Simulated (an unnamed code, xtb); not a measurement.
Stretching the Sb1–H2 bond in stibine (SMILES [SbH3]) (multiplicity 1 held, fragments rigid). Energies count from the point at 1.714 Å.
Geometry at that point (charge 0, multiplicity 1):
```xyz
4

Sb     0.00013    -0.00053     0.05361
H     -0.90373    -1.08342    -0.91985
H     -0.49765     1.33580    -0.89701
H      1.39450    -0.22542    -0.91717
```

```csv
level,energy at R = 5.484 Å (kJ/mol),cost
GFN2-xTB,299.3,-
R-HF/def2-SVP,640.5,-
U-HF/def2-SVP,197.7,-
R-MP2/def2-SVP,348.2,-
U-MP2/def2-SVP,258.8,-
R-SCS-MP2/def2-SVP,292.0,-
U-SCS-MP2/def2-SVP,267.4,-
R-CCSD/def2-SVP,301.3,-
U-CCSD/def2-SVP,270.2,-
R-CCSD(T)/def2-SVP,236.4,-
U-CCSD(T)/def2-SVP,272.0,-
R-CCSDT/def2-SVP,273.2,-
R-CCSDT(Q)/def2-SVP,272.1,-
"CASSCF(2,2)/def2-SVP",250.6,-
"SC-NEVPT2 on CASSCF(2,2)/def2-SVP",261.6,×1
"FIC-NEVPT4(SD) on CASSCF(2,2)/def2-SVP",269.7,×1
"FIC-MRCISD on CASSCF(2,2)/def2-SVP",271.3,-
"FIC-MRCISD+Q on CASSCF(2,2)/def2-SVP",272.6,×1
```

The rows run from 197.7 (U-HF/def2-SVP) to 640.5 kJ/mol (R-HF/def2-SVP). In def2-SVP the value moves R-HF 640.5, R-MP2 348.2, R-CCSD 301.3, R-CCSD(T) 236.4, a shift of -404.0 from R-HF to R-CCSD(T). At this stretch R-CCSD ends too high and R-CCSD(T) too low (R-CCSDT(Q) gives 272.1 and FIC-MRCISD+Q 272.6 kJ/mol), which is a failure of these two methods on a closed-shell reference and not the bond's true energy.

Restricted levels (R-, RO-) in cc, def2 and unpolarised 6-31G sets keep to the state of the molecule at rest. Unrestricted levels (U-) break spin symmetry where that is lower. Active spaces are followed from a long bond inwards. Curves can end on different states.

Cores are frozen in the correlated methods. Filled d and f shells under p-block atoms count as core.

Doubts at one or more of the structures used: a restricted determinant that unrestricted orbitals would lower (R-HF/def2-SVP, R-MP2/def2-SVP, R-SCS-MP2/def2-SVP, R-CCSD/def2-SVP, R-CCSD(T)/def2-SVP, R-CCSDT/def2-SVP, R-CCSDT(Q)/def2-SVP); a spin-contaminated determinant (U-HF/def2-SVP, U-MP2/def2-SVP, U-SCS-MP2/def2-SVP, U-CCSD/def2-SVP, U-CCSD(T)/def2-SVP); other coupled-cluster roots lie near (R-CCSD/def2-SVP, R-CCSD(T)/def2-SVP, R-CCSDT/def2-SVP, R-CCSDT(Q)/def2-SVP); T1 above 0.05 (R-CCSD/def2-SVP, R-CCSD(T)/def2-SVP, R-CCSDT/def2-SVP, R-CCSDT(Q)/def2-SVP).

The values were computed with the unnamed code (Gaussian basis) for Hartree–Fock, density functionals and correlated methods; xtb for the GFN methods. Each number belongs to the level named beside it. In def2 rows elements past Kr take small-core potentials, without spin–orbit coupling. The GFN methods have no spin term and hold the electronic entropy of 300 K.

Costs are rough ratios of core time to FIC-NEVPT4(SD) on CASSCF(2,2)/def2-SVP (about 2.1 s over the structures, on one shared machine); a dash marks a level with no comparable run of its own.

The unnamed code is a program for electronic structure.
